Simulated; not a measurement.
```yaml
crystal:
  periodic: [false, false, false]
  atoms:
    - {symbol: C, position_ang: [-1.767008, -0.727399, -0.946639]}
    - {symbol: Si, position_ang: [-0.009182, -1.171480, 0.033026]}
    - {symbol: Al, position_ang: [0.279823, -0.016908, 1.996804]}
    - {symbol: S, position_ang: [1.526665, 1.860965, 1.981506]}
    - {symbol: Al, position_ang: [1.550109, 2.226581, 0.119943]}
    - {symbol: H, position_ang: [-2.335429, -0.983196, -0.134478]}
    - {symbol: H, position_ang: [-1.598470, 0.027884, -1.385680]}
    - {symbol: H, position_ang: [-1.790132, -1.536063, -1.889636]}
    - {symbol: H, position_ang: [1.167856, -1.329116, -0.844369]}
    - {symbol: H, position_ang: [-0.133820, -2.742754, 0.526472]}
    - {symbol: H, position_ang: [-0.153152, -0.325671, 3.400474]}
    - {symbol: H, position_ang: [0.727013, 1.490988, -1.247818]}
    - {symbol: H, position_ang: [2.464247, 3.582887, -0.536648]}
basis:
  gaussian: {orbitals: ANO-RCC-VTZP}
magnetization: {spin_polarized: true, initial_magnetization: 0}
hamiltonian: {xc: {name: BHLYP}, dispersion: d3bjatm}
relax: {f_tol: 0.0001, max_steps: 1}
output: {forces: true}
```

```sh
$ dft run in.yaml --threads 4 --pin off --events-out ev --progress --plain --max-ram 10444MiB
```

Output, abridged:

```
Functional definition: BHLYP
2384 factors; their error is unknown
mean field evaluation 1: about -33138.6449 eV, gradient 3.3e1 eV
mean field evaluation 2: about -33138.9375 eV, gradient 3.0e1 eV
mean field evaluation 4: about -33144.0520 eV, gradient 9.6e-1 eV
mean field evaluation 8: about -33144.4216 eV, gradient 2.0e-1 eV
mean field evaluation 16: about -33144.4216 eV, gradient 5.8e-5 eV
mean field -33144.42163150 eV, -1218.0350288619 hartree, gradient 5.8e-5 eV, S^2 0.000000; 0 other end points of the search recorded, 0 dependent functions left out
reference -33144.42189682 eV, -1218.0350386119 hartree; 35, 35 occupied and 243, 243 virtual orbitals, 2384 factors
relax step   1: F+E_penalty+E_count = -33145.00058656 eV  Δ(F+E_penalty+E_count) = +0.000e0 eV  max|allowed force component| = 1.328e1 eV/Å  Δτ_max = 0.0000 Å  (36 SCF iters, accepted)
Error: geometry relaxation did not converge after 1 steps: max|allowed force component| = 1.33e1 eV/Å (threshold 1.0e-4). Raise `relax.max_steps` over both its present limit and 1, loosen `relax.f_tol`, or start from a geometry closer to equilibrium. Where this run's directory can be resumed (`checkpoint.write`), a resume goes on for up to `relax.max_steps` more
```

In this input the relaxation is allowed too few steps for its threshold. No converged result was reached.

The run that failed lasted 27 s of wall time on 4 threads of Arm Neoverse V1. The host was shared, and the program was a development build.
